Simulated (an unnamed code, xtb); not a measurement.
One start, two levels: [Cl4HSi2]+ (intended: bonds 4 Cl–Si, 1 H–Si, 1 Si–Si), torsions set: Cl1-Si2-Si3-Cl4 = 0 deg.

```xyz
7

Cl     1.0198     1.5375    -2.2714
Si    -0.3033     0.7893    -1.0582
Si     0.1687    -0.6317     0.8470
Cl     2.1538    -0.8657     0.9060
Cl    -0.8135    -2.3462     0.5357
Cl    -0.5414     0.3644     2.4268
H     -1.6843     1.1526    -1.3860
```
Charge +1, spin multiplicity 1.

With GFN2-xTB (xtb 6.7.1) the first stationary point (very flat minimum (lowest mode 10 cm⁻¹; its symmetry is not resolved)) lies 0.17 kJ/mol below the start; the intended bonds are there; point group Cs.

Q: What does B3LYP (VWN5)/def2-TZVP, restricted (unnamed code) give from the same start?

A: The same connectivity: the first stationary point (very flat minimum (lowest mode 5 cm⁻¹; its symmetry is not resolved)) lies 5.48 kJ/mol below the start; the intended bonds are there; point group Cs.
Bonds (Å): Cl1–Si2 1.981, Si2–Si3 2.390, Si2–H7 1.478, Si3–Cl4 2.007, Si3–Cl5 2.018, Si3–Cl6 2.019; angles (°): Cl1–Si2–Si3 123.3, Cl1–Si2–H7 112.3, Si3–Si2–H7 124.4, Si2–Si3–Cl4 108.6, Si2–Si3–Cl5 102.4, Si2–Si3–Cl6 102.0, Cl4–Si3–Cl5 114.3, Cl4–Si3–Cl6 114.2, Cl5–Si3–Cl6 113.6.  Bonds are judged by distance (1.2 times the sum of covalent radii, 1.32 for bridging hydrogen, 1.5 where pieces are held stiffly; atoms across a flat four-ring of two O, N, S or halogen bridges, and doubly bridged s-block atoms, are not joined).
